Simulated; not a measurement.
Ta3+, 70 electrons, occupied as [Xe] 4f14 5d2.

All-electron calculation, Dirac Kohn-Sham, PBE, spin-unpolarised, spherical densities, finite nucleus; open shells fill j = l - 1/2 first; Fermi nuclear charge, rms radius 5.3507 fm. Program: a radial shooting solver on a logarithmic mesh with Libxc functionals.

Energy parts (Ry):
| part | energy |
|---|---|
| total | -31243.8162 |
| kinetic | 35058.5554 |
| electron-nucleus | -77769.7990 |
| Hartree | 12100.5679 |
| exchange-correlation | -633.1406 |

Orbitals (lengths in bohr, moments of r in powers of bohr; <r^-3> diverges for s and p1/2; r(max) is where P^2 peaks):
| orbital | occ. | eigenvalue (Ry) | <r^-3> | <1/r> | <r> | r(max) |
|---|---|---|---|---|---|---|
| 1s1/2 | 2 | -4945.148 | - | 85.40 | 0.01867 | 0.01168 |
| 2s1/2 | 2 | -850.8074 | - | 20.74 | 0.07835 | 0.06705 |
| 2p1/2 | 2 | -813.3550 | - | 20.71 | 0.06487 | 0.04993 |
| 2p3/2 | 4 | -720.0013 | 15570 | 17.50 | 0.07271 | 0.05666 |
| 3s1/2 | 2 | -196.4735 | - | 7.612 | 0.2043 | 0.1889 |
| 3p1/2 | 2 | -179.7931 | - | 7.528 | 0.1942 | 0.1770 |
| 3p3/2 | 4 | -159.6955 | 3502 | 6.699 | 0.2088 | 0.1908 |
| 3d3/2 | 4 | -131.4780 | 604.2 | 6.591 | 0.1829 | 0.1497 |
| 3d5/2 | 6 | -127.1002 | 516.3 | 6.394 | 0.1874 | 0.1535 |
| 4s1/2 | 2 | -41.68579 | - | 3.194 | 0.4587 | 0.4294 |
| 4p1/2 | 2 | -34.80275 | - | 3.084 | 0.4645 | 0.4295 |
| 4p3/2 | 4 | -30.17606 | 806.6 | 2.796 | 0.4975 | 0.4587 |
| 4d3/2 | 4 | -18.85446 | 121.3 | 2.578 | 0.5165 | 0.4564 |
| 4d5/2 | 6 | -18.00447 | 101.5 | 2.508 | 0.5279 | 0.4657 |
| 5s1/2 | 2 | -7.39112 | - | 1.225 | 1.098 | 0.9891 |
| 5p1/2 | 2 | -5.38718 | - | 1.097 | 1.210 | 1.064 |
| 5p3/2 | 4 | -4.73227 | 112.3 | 0.9987 | 1.309 | 1.148 |
| 4f5/2 | 6 | -3.93982 | 17.80 | 2.021 | 0.6321 | 0.4388 |
| 4f7/2 | 8 | -3.79390 | 16.95 | 1.990 | 0.6427 | 0.4439 |
| 5d3/2 | 2 | -2.16446 | 8.784 | 0.7050 | 1.821 | 1.481 |
| 5d5/2 | 0 | -2.10450 | 7.235 | 0.6856 | 1.867 | 1.520 |

The highest occupied level is 5d3/2 at -29.449 eV. Summed over all electrons, <r^2> = 34.82 bohr^2, which gives a Langevin (diamagnetic) susceptibility term of -27.6 x 10^-6 cm^3/mol. The density falls to 0.001 e/bohr^3 at r = 3.38 bohr.

Cost: the run behind this took 0.18 s (wall time) on one thread (processor not recorded).
